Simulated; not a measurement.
The gradient vanishes at this geometry of Mo(O)F3 (point group Cs).

```xyz
5

Mo    -0.1646    -0.0491     0.1866
O      1.0911     0.2672    -1.2342
F      1.3098    -0.6897     1.1144
F     -1.2056    -0.8347    -1.1340
F     -1.0306     1.3063     1.0673
```
Charge 0, spin multiplicity 4.

Minimum or saddle, according to r2SCAN/def2-TZVP with def2 ECPs, unrestricted?

First-order saddle, 102i cm⁻¹. Modes (cm⁻¹): 102i, 91, 172, 175, 199, 641, 692, 712, 730. The lowest imaginary mode moves mainly O2, F4, F3. Stepping along it and relaxing lowers the energy by 8.95 kJ/mol: the bonds are kept, in a shape that is four-coordinate with largest angles of 117° and 116° (that point against this one: sorted bond angles differing by up to 32°), and the point group is then Cs (minimum). At this level the state lies 322.4 kJ/mol above the end found at multiplicity 2. At this point <S²> = 3.76. Spin–orbit coupling is left out, which matters for heavy atoms.
